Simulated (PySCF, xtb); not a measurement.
CH6ClNSi3, SMILES Cl[Si@H]1C=N[SiH2][SiH2]1.

GFN2-xTB in xtb 6.7.1 at its own geometry gives an orbital gap of 1.75 eV and a dipole moment of 1.90 D.

The structure is a stationary point at PBE0-D3(BJ)/def2-SVP. The structure was generated by enumeration; whether it is a known compound was not checked.

### Question
What does PBE/def2-TZVP (PySCF) give? (Estimate from the structure and the level; the computed values follow.)

### Answer
gap 2.75 eV (levels -5.54 and -2.80 eV), dipole 1.13 D.
